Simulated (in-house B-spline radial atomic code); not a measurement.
**Binding energies in Ac84+**

NIST's tabulated ground configuration is [He] 2s2 2p1; each binding energy is the energy of the ion with one electron taken from that subshell, relaxed, less that of the parent. Computed with an all-electron radial atomic-structure program (B-spline basis): Dirac-Hartree-Fock, average of configuration, Fermi nucleus of rms radius 5.66974 fm. Energies include first-order Breit, QED and recoil terms.

| subshell | X-ray name | binding energy (eV) | -ε (eV) | relaxation (eV) |
| --- | --- | --- | --- | --- |
| 1s | K | 118075 | 118654.9 | 10.3 |
| 2s | L1 | 29445.8 | 29526.8 | 0.9 |
| 2p | L2,3 | 26836.4 | 26879.4 | 0.9 |

Relaxation = -ε minus the binding energy without Breit, QED and recoil terms.

(1) What does it cost to remove two 2s electrons?

(2) What does it cost to remove both a 2s and a 2p electron?

(3) What does it cost to remove two 1s electrons?

Results:

(1) 59328 eV, which is 436.1 eV more than the two single binding energies together.

(2) 56690 eV, which is 407.7 eV more than the two single binding energies together.

(3) 238250 eV, which is 2100 eV more than the two single binding energies together.

Timing: 7 timed runs behind this took 0.11 to 0.32 s of wall time each (median 0.27 s), on one thread (processor not recorded).
